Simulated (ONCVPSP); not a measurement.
# Building the ONCV potential for oxygen (O) (PBE, scalar-relativistic).

ONCVPSP 4.0.1 input, shortened (lines: element, Z, core and valence counts, functional; n l f; lmax; l rc ep ncon nbas qcut; lloc lpopt rc5 dvloc0; l nproj debl; icmod fcfact rcfact), PBE, scalar-relativistic:

```
  O 8.00    1    2        4      upf
    1    0    2.00
    2    0    2.00
    2    1    4.00
    1
    0    0.65    0.00    4    8    8.50
    1    1.95    0.00    3    5    6.20
    4    4    0.45    1.00
    0    2    0.60
    1    2    1.00
    0    0.00    0.00
```

All-electron outer shells of the reference configuration (PBE, scalar-relativistic, ld1.x):

```csv
shell,level (eV),outermost node (bohr),outermost maximum (bohr)
1s,-514.70,–,0.13
2s,-23.96,0.28,0.87
2p,-9.03,–,0.82
```

Task: Is a potential produced?

Result: No. ONCVPSP 4.0.1 stopped with "test_data: must have ncon+3 <= nbas <= ncon+5, l= 1": the input breaks a rule of the program on the basis size: nbas must lie between ncon + 3 and ncon + 5.

The ONCVPSP run behind this lasted 0.01 s of wall time on one thread (processor not recorded).
